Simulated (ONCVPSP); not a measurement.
# An odd input for ONCVPSP 4.0.1 (Np (Z = 93))

Command:

```bash
oncvpsp.x < Np.dat > Np.out
```

Input:

```
# ATOM AND REFERENCE CONFIGURATION
# atsym  z   nc   nv     iexc    psfile
  Np 93.00   13    5  -116133      upf
#
#   n    l    f
    1    0    2.00
    2    0    2.00
    2    1    6.00
    3    0    2.00
    3    1    6.00
    3    2   10.00
    4    0    2.00
    4    1    6.00
    4    2   10.00
    4    3   14.00
    5    0    2.00
    5    1    6.00
    5    2   10.00
    5    3    4.00
    6    0    2.00
    6    1    6.00
    6    2    1.00
    7    0    2.00
#
# PSEUDOPOTENTIAL AND OPTIMIZATION
# lmax
    2
#
#   l,   rc,      ep,       ncon, nbas, qcut
    0    2.05    0.00    4    7    5.40
    1    2.05    0.00    4    7    3.40
    2    3.75    0.00    4    9    5.00
    3    1.35    0.00    5   10    9.10
#
# LOCAL POTENTIAL
# lloc, lpopt,  rc(5),   dvloc0
    4    4    0.95    4.00
#
# VANDERBILT-KLEINMAN-BYLANDER PROJECTORs
# l, nproj, debl
    0    2    3.40
    1    2    2.70
    2    2    1.40
    3    2    2.30
#
# MODEL CORE CHARGE
# icmod, fcfact, rcfact
    1    0.65    0.00
#
# LOG DERIVATIVE ANALYSIS
# epsh1, epsh2, depsh
   -3.00    5.00    0.02
#
# OUTPUT GRID
# rlmax, drl
    6.00    0.01
#
# TEST CONFIGURATIONS
# ncnf
    4
# nvcnf
#   n    l    f
    5
    5    3    4.00
    6    0    2.00
    6    1    6.00
    6    2    1.00
    7    0    1.00
#
    5
    5    3    4.00
    6    0    2.00
    6    1    6.00
    6    2    1.00
    7    0    0.00
#
    5
    5    3    4.00
    6    0    2.00
    6    1    6.00
    6    2    0.00
    7    0    0.00
#
    5
    5    3    4.00
    6    0    2.00
    6    1    6.00
    6    2    2.00
    7    0    1.00
#
```

This is an input that runs to its end, with one change: lmax lowered by one with the lists unchanged. The unchanged file is no sound one. Note: ghosts flagged at negative energy: s at -176.7 eV; GHOST(+) flagged for p at 24.0 eV, d at 51.4 eV. A true bound ghost makes a file unfit for plane-wave use.

Q: How does the run end?

A: The program refuses the input: "Read ERROR, input data file line 33".

```
ONCVPSP  (Optimized Norm-Conservinng Vanderbilt PSeudopotential)
scalar-relativistic version 4.0.1

Read ERROR, input data file line  33
Program will stop
```
